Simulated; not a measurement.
Caution: the restricted solution is unstable towards spin-unrestricted or complex orbitals, so a lower solution exists and this singlet may not be the ground state.  The multiplicity was assumed; other spin states weren't computed.

B3LYP has the VWN-RPA correlation part, as in Gaussian. 

# B12 icosahedron (charge 0, multiplicity 1)

Method: B3LYP-D3(BJ)/def2-SVPD // PBE0-D3(BJ)/def2-SVP run with an electronic-structure code.

```json
{
 "HOMO": "-4.47 eV",
 "dipole_moment": "0.004 e·Å",
 "LUMO": "-3.50 eV",
 "HOMO–LUMO gap": "0.97 eV",
 "vertical ionisation energy (Delta-SCF)": "6.17 eV",
 "fall_of_the_energy_when_the_singlet_is_solved_spin_unrestricted": "0.386 eV",
 "<S²> of the broken-symmetry singlet": "1.19",
 "total_energy": "-297.6277 Ha",
 "cost": "roughly 14 core-minutes"
}
```

Bond lengths (Å): B1–B2 1.700, B1–B5 1.683, B1–B6 1.687, B1–B7 1.686, B1–B12 1.700, B2–B5 1.745, B2–B6 1.703, B2–B10 1.680, B2–B11 1.744, B3–B4 1.746, B3–B7 1.680, B3–B8 1.701, B3–B9 1.703, B3–B12 1.743, B4–B6 1.704, B4–B7 1.705, B4–B8 1.683, B4–B11 1.747, B5–B9 1.704, B5–B10 1.704, B5–B12 1.744, B6–B7 1.685, B6–B11 1.680, B7–B12 1.704, B8–B9 1.686, B8–B10 1.686, B8–B11 1.701, B9–B10 1.685, B9–B12 1.681, B10–B11 1.703. Bond angles (°): B2–B1–B5 62.1, B2–B1–B6 60.4, B2–B1–B7 109.6, B2–B1–B12 112.3, B5–B1–B6 110.1, B5–B1–B7 110.1, B5–B1–B12 62.0, B6–B1–B7 59.9, B6–B1–B12 109.6, B7–B1–B12 60.4, B1–B2–B5 58.5, B1–B2–B6 59.4, B1–B2–B10 104.0, B1–B2–B11 106.2, B5–B2–B6 106.4, B5–B2–B10 59.6, B5–B2–B11 108.6, B6–B2–B10 104.0, B6–B2–B11 58.3, B10–B2–B11 59.6, B4–B3–B7 59.7, B4–B3–B8 58.4, B4–B3–B9 106.4, B4–B3–B12 108.6, B7–B3–B8 103.9, B7–B3–B9 104.1, B7–B3–B12 59.7, B8–B3–B9 59.4, B8–B3–B12 106.2, B9–B3–B12 58.4, B3–B4–B6 105.9, B3–B4–B7 58.2, B3–B4–B8 59.4, B3–B4–B11 108.0, B6–B4–B7 59.2, B6–B4–B8 103.6, B6–B4–B11 58.2, B7–B4–B8 103.6, B7–B4–B11 105.9, B8–B4–B11 59.4, B1–B5–B2 59.4, B1–B5–B9 103.7, B1–B5–B10 103.7, B1–B5–B12 59.4, B2–B5–B9 105.9, B2–B5–B10 58.3, B2–B5–B12 108.1, B9–B5–B10 59.3, B9–B5–B12 58.3, B10–B5–B12 106.0, B1–B6–B2 60.2, B1–B6–B4 109.7, B1–B6–B7 60.0, B1–B6–B11 109.8, B2–B6–B4 112.5, B2–B6–B7 109.5, B2–B6–B11 62.0, B4–B6–B7 60.4, B4–B6–B11 62.2, B7–B6–B11 109.9, B1–B7–B3 109.7, B1–B7–B4 109.7, B1–B7–B6 60.0, B1–B7–B12 60.2, B3–B7–B4 62.1, B3–B7–B6 109.8, B3–B7–B12 62.0, B4–B7–B6 60.4, B4–B7–B12 112.4, B6–B7–B12 109.5, B3–B8–B4 62.1, B3–B8–B9 60.4, B3–B8–B10 109.6, B3–B8–B11 112.4, B4–B8–B9 110.1, B4–B8–B10 110.2, B4–B8–B11 62.2, B9–B8–B10 60.0, B9–B8–B11 109.7, B10–B8–B11 60.4, B3–B9–B5 112.4, B3–B9–B8 60.2, B3–B9–B10 109.6, B3–B9–B12 62.0, B5–B9–B8 109.7, B5–B9–B10 60.4, B5–B9–B12 62.0, B8–B9–B10 60.0, B8–B9–B12 109.7, B10–B9–B12 109.8, B2–B10–B5 62.1, B2–B10–B8 109.7, B2–B10–B9 109.8, B2–B10–B11 62.0, B5–B10–B8 109.7, B5–B10–B9 60.4, B5–B10–B11 112.5, B8–B10–B9 60.0, B8–B10–B11 60.2, B9–B10–B11 109.6, B2–B11–B4 108.5, B2–B11–B6 59.6, B2–B11–B8 106.1, B2–B11–B10 58.3, B4–B11–B6 59.6, B4–B11–B8 58.4, B4–B11–B10 106.4, B6–B11–B8 103.9, B6–B11–B10 104.0, B8–B11–B10 59.4, B1–B12–B3 106.2, B1–B12–B5 58.5, B1–B12–B7 59.4, B1–B12–B9 104.0, B3–B12–B5 108.6, B3–B12–B7 58.3, B3–B12–B9 59.6, B5–B12–B7 106.4, B5–B12–B9 59.7, B7–B12–B9 104.0.
Charge 0, spin multiplicity 1.
